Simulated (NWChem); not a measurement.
|  | SMILES | formula | geometry optimised at |
|---|---|---|---|
| A | [Mg]([NH2])[OH] | MgNH3O | PBE0/def2-SVP |
| B | C[O][SnH2][F] | CH5FOSn | PBE0/def2-SVP |
| C | I[SiH2]Cl | SiH2ICl | PBE0/def2-SVP |
| D | F[Se]Br | SeBrF | PBE0/def2-SVP |

Rank by dipole moment, lowest first, as NWChem gives it at PBE/def2-SVP; def2 core potentials past Kr. Flexible species stand in one conformer each, which need not be the lowest.

A (0.41 D), C (1.04 D), D (1.38 D), B (2.18 D)
